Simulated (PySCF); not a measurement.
# [Tl(NC)2]− at several levels of theory

Computed with PySCF 2.14.0 (density fitting, no spin-orbit coupling) at the geometry relaxed with B3LYP:

```xyz
5
[Tl(NC)2]− (singlet)
Tl    0.0000    0.0000   -0.7088
N     1.8335    0.0000    0.8873
C     2.9247    0.0000    1.3350
N    -1.8335    0.0000    0.8873
C    -2.9247    0.0000    1.3350
```

| level | basis | state | HOMO (eV) | gap (eV) | charge on Tl1 (e) | dipole about the centre of mass (D) | largest force component (eV/Å) |
| --- | --- | --- | --- | --- | --- | --- | --- |
| B3LYP | Tl def2-SVP with ECP60, N def2-SVP, C def2-SVP | singlet | -2.65 | 4.54 | 0.29 | 8.70 | 0.01 |
| BLYP | the same | singlet | -1.37 | 2.93 | 0.20 | 8.46 | 1.15 |
| B3LYP | Tl def2-TZVP with ECP60, N def2-TZVP, C def2-TZVP | singlet | -2.97 | 4.69 | 0.41 | 9.07 | 0.85 |
| B3LYP | Tl x2c-SVPall, N x2c-SVPall, C x2c-SVPall | singlet | -2.64 | 4.57 | 0.34 | 8.77 | 0.43 |

Charges are Mulliken's, which hang on the basis. The relaxation used the grid (50, 194), these runs (75, 302) or, all-electron (x2c bases, spin-free X2C Hamiltonian), (99, 590).

A further run in the first row's basis gives HOMO (eV) -2.87, gap (eV) 5.01, charge on Tl1 (e) 0.34, dipole about the centre of mass (D) 8.80, largest force component (eV/Å) 0.15. Which level was it?
A. CAM-B3LYP
B. PBE0
C. TPSSh

B. The others give HOMO -4.23 eV (CAM-B3LYP); -2.17 eV (TPSSh).

In the first row's basis the gap widens with exact exchange: 2.9 eV for BLYP (none); 4.1 to 5.0 eV for TPSSh, B3LYP, PBE0 (a fixed share); 7.1 eV for CAM-B3LYP (rising or full at long range).

Cost: 7 timed runs behind this (inputs of 5 atoms) needed 2.1 to 16 s of wall time each (median 3.3 s), on 2 threads of Arm Neoverse V2. The hosts were shared with other jobs.
